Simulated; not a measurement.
Nb4+, 37 electrons, occupied as [Kr] 5s1 (not the ground configuration).

All-electron calculation, scalar-relativistic Kohn-Sham, r2SCAN, spin-polarised, spherical densities, finite nucleus; open shells are filled with parallel spins first (spin-orbit coupling, left out, can overturn this in heavy ions); meta-GGA in the generalised Kohn-Sham scheme; Fermi nuclear charge, rms radius 4.324 fm. Program: a radial shooting solver on a logarithmic mesh with Libxc functionals.

Energy parts (eV):
part                       energy
total                 -103860.710
kinetic                106947.824
electron-nucleus      -248300.233
Hartree                 40689.064
exchange-correlation    -3197.365

Orbitals (lengths in bohr, moments of r in powers of bohr; <r^-3> diverges for s and p1/2; r(max) is where P^2 peaks; r(90%) holds 90 % of the orbital's charge):
| orbital | occ. | eigenvalue (eV) | <r^4> | <r^-3> | r(max) | r(90%) |
|---|---|---|---|---|---|---|
| 1s up | 1 | -18903.08 | 8.006e-06 | - | 0.02349 | 0.0647 |
| 1s down | 1 | -18903.04 | 8.006e-06 | - | 0.02349 | 0.0647 |
| 2s up | 1 | -2701.817 | 0.001492 | - | 0.1331 | 0.244 |
| 2s down | 1 | -2701.793 | 0.001492 | - | 0.1331 | 0.244 |
| 2p up | 3 | -2415.686 | 0.001073 | 2347 | 0.1065 | 0.224 |
| 2p down | 3 | -2415.657 | 0.001073 | 2347 | 0.1065 | 0.224 |
| 3s up | 1 | -499.7743 | 0.07781 | - | 0.3948 | 0.653 |
| 3s down | 1 | -499.7167 | 0.07777 | - | 0.3948 | 0.653 |
| 3p up | 3 | -405.2859 | 0.08698 | 385.4 | 0.3889 | 0.672 |
| 3p down | 3 | -405.2220 | 0.08691 | 385.4 | 0.3889 | 0.672 |
| 3d up | 5 | -251.4256 | 0.09938 | 50.52 | 0.3353 | 0.692 |
| 3d down | 5 | -251.3549 | 0.09925 | 50.53 | 0.3353 | 0.692 |
| 4s up | 1 | -109.7525 | 3.074 | - | 1.021 | 1.63 |
| 4s down | 1 | -109.5662 | 3.065 | - | 1.022 | 1.63 |
| 4p up | 3 | -83.9873 | 4.680 | 57.61 | 1.100 | 1.82 |
| 4p down | 3 | -83.7754 | 4.527 | 57.67 | 1.101 | 1.81 |
| 5s up | 1 | -37.6244 | 76.30 | - | 2.435 | 3.64 |
| 5s down | 0 | -33.8523 | 86.36 | - | 2.422 | 3.77 |

The highest occupied level is 5s up at -37.624 eV. The electron density at the nucleus is 8.405e+04 e/bohr^3 (large components only). The spin density at the nucleus is 25.18 e/bohr^3 (1s 0.22, 2s 0.10, 3s 0.06, 4s 0.50, 5s 24.30).

Cost: the calculation behind this needed 0.24 s of wall time on one thread of Intel Xeon Platinum 8488C. The host was shared with other jobs.
